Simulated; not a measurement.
Reactions of CH9AlSi3, SMILES `[SiH3][C]1([SiH3])[AlH][SiH2]1`.

Computed with an electronic-structure code on PBE0-D4/def2-TZVP structures; ΔE is electronic, products minus reactants. CBS: MP2 limit from def2 TZ/QZ plus the TZ coupled-cluster correction, frozen cores. This one scheme is used for every species, atoms too. For atomizations the MP2-based limit and the directly extrapolated one differ by several kJ/mol either way, and by 10 to 25 for some Ge, Se and Sn compounds, so smaller differences from it don't rank the levels. Functionals use def2-TZVPP. Open shells (•) are unrestricted, without spin–orbit coupling. Spin–orbit coupling would lower the free atoms: a little for Al, C, Si. One conformer a species, not always the lowest. Close contacts that the SMILES don't draw, and that count in the energies: H···Al 1.88 Å in `[SiH3][C]1([SiH3])[AlH][SiH2]1`; H···Al 1.90 Å in `[SiH3][CH]1[AlH][SiH2]1`; H···Al 1.99 Å in `[AlH2][SiH2][SiH]1C[SiH2]1`.

```csv
reaction,B2PLYP (eV),PBE-D4 (eV),CCSD(T)/CBS(def2) (eV)
`[SiH3][C]1([SiH3])[AlH][SiH2]1` + `C#CS` → `C#CS[SiH3]` + `[SiH3][CH]1[AlH][SiH2]1`,-0.25,-0.24,-0.19
`[SiH3][C]1([SiH3])[AlH][SiH2]1` + `NC(O)O` → `OC(O)N[SiH3]` + `[SiH3][CH]1[AlH][SiH2]1`,-0.04,0.06,0.04
`[SiH3][C]1([SiH3])[AlH][SiH2]1` + H₂ → `[SiH3][CH]1[AlH][SiH2]1` + SiH₄,0.09,0.20,0.22
`[SiH3][C]1([SiH3])[AlH][SiH2]1` → `[AlH2][SiH2][SiH]1C[SiH2]1`,0.47,0.20,0.48
`[SiH3][C]1([SiH3])[AlH][SiH2]1` → `[SiH3]C[SiH]1[AlH][SiH2]1`,0.39,0.24,0.47
`[SiH3][C]1([SiH3])[AlH][SiH2]1` → Al• + C• + 9 H• + 3 Si•,43.19,43.77,44.13
`[SiH3][C]1([SiH3])[AlH][SiH2]1` + `OB[SiH3]` → `[SiH3]BO[SiH3]` + `[SiH3][CH]1[AlH][SiH2]1`,-0.51,-0.31,-0.41
`[SiH3][C]1([SiH3])[AlH][SiH2]1` + `O=C[SiH](O)Cl` → `O=C[SiH](Cl)O[SiH3]` + `[SiH3][CH]1[AlH][SiH2]1`,-0.72,-0.52,-0.64
`[SiH3][C]1([SiH3])[AlH][SiH2]1` + `O[SiH2][SiH3]` → `[SiH3]O[SiH2][SiH3]` + `[SiH3][CH]1[AlH][SiH2]1`,-0.74,-0.55,-0.66
`[SiH3][C]1([SiH3])[AlH][SiH2]1` → `[SiH3][CH]1[AlH][SiH2]1` + `[SiH2]`,2.76,2.87,2.88
```

Largest T1 diagnostic: 0.018, for Al•.

Wall-clock times of runs on species here (2 to 14 atoms): PBE-D4/def2-TZVPP single point (17 runs), 0.1 to 5.5 s each on 2 to 4 threads; PBE0-D4/def2-TZVPP single point (17 runs), 0.05 to 6.5 s each on 2 to 4 threads; CCSD(T)/def2-TZVPP single point (17 runs), 0.1 s to 11 min each on 2 to 4 threads, plus one NVIDIA H100 GPU for one of the runs; PBE0-D4/def2-TZVP vibrational analysis (14 runs), 0.15 s to 5.7 min each on 2 to 4 threads. They ran on various AMD EPYC, Arm Neoverse and Intel Xeon processors (where recorded). Some hosts and some GPUs were shared, so the times are rough. The program was a development build.
